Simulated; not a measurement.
`O/C(Cl)=[CH]/[GaH2]` + `PS` → `S[PH][GaH2]` + `C=C(O)Cl` at 500 K and 1 bar (ligand exchange at a Ga–C bond).

Isolated molecules relaxed with PBE0-D4/def2-TZVP; ΔE leaves out vibrations. CCSD(T)/CBS is the MP2 limit (def2-TZVPP, def2-QZVPP) plus CCSD(T) − MP2 in def2-TZVPP, frozen cores. This one scheme is used for every species. For Ga outer-core shells are correlated without core-valence functions, which leaves a few kJ/mol of doubt a bond. Scalar relativity is left out up to krypton. Each species was taken in one conformer, which may not be the lowest. Close contacts that the SMILES don't draw, and that count in the energies: Ga···S 2.53 Å in `S[PH][GaH2]`.

```
              species  CCSD(T)/CBS energy (Eh)  H − E (kJ/mol)  S (J/(mol·K))
`O/C(Cl)=[CH]/[GaH2]`              -2537.36228           179.6          415.2
                 `PS`               -740.51379            96.2          298.4
        `S[PH][GaH2]`              -2665.06354           126.1          372.3
           `C=C(O)Cl`               -612.82898           155.6          329.0
```

H − E and S are ideal-gas, rigid-rotor, harmonic terms from PBE0-D4/def2-TZVP, for one conformer and one mirror image of each species. 1 Eh = 2625.50 kJ/mol, R = 8.31446 J/(mol·K).

Problem. By hand: ΔE, ΔH, ΔS and ΔG.

Solution. ΔE = (-2665.06354) + (-612.82898) − (-2537.36228) − (-740.51379) = -0.01645 Eh = -43.2 kJ/mol. Δ(H − E) = 126.1 + 155.6 − 179.6 − 96.2 = 5.9, so ΔH = -37.3 kJ/mol. ΔS = 372.3 + 329.0 − 415.2 − 298.4 = -12.3 J/(mol·K). ΔG = -37.3 − 500 × (-12.3)/1000 = -31.1 kJ/mol.

Problem. By hand: the equilibrium constant, and the temperature at which ΔG would vanish if ΔH and ΔS stayed fixed.

Solution. log₁₀ K = −ΔG/(RT ln 10) = 3.2. ΔG = 0 at ΔH/ΔS = 3033 K, far beyond where these terms or the molecules hold.

The number of gas molecules stays the same, so ΔS is small and ΔH decides. A doubt of 5 kJ/mol in ΔE shifts log₁₀ K by 0.5 here. Other conformers and mirror images would add mixing entropy, several J/(mol·K) or more a flexible species. These are equilibria of isolated gas molecules and say nothing of rates. Largest T1 diagnostic: 0.014 (customary marks: 0.02 for closed shells, 0.045 for open ones).

Wall times of runs on species here (5 to 9 atoms): PBE0-D4/def2-TZVPP single point (4 runs), 1.1 to 2.6 s each on 2 to 4 threads; MP2/def2-QZVPP single point (3 runs), 7.5 to 18 s each on 2 to 4 threads; PBE0-D4/def2-TZVP relaxation (4 runs), 6 s to 1.9 min each on 2 to 4 threads; CCSD(T)/def2-TZVPP single point (4 runs), 4.2 to 90 s each on 2 to 4 threads; PBE0-D4/def2-TZVP vibrational analysis (4 runs), 20 s to 2 min each on 2 to 4 threads; CCSD(T)/def2-QZVPP single point, 47 s on 2 threads. They ran on various AMD EPYC, Arm Neoverse and Intel Xeon processors. The hosts were shared with other jobs. The program was a development build.
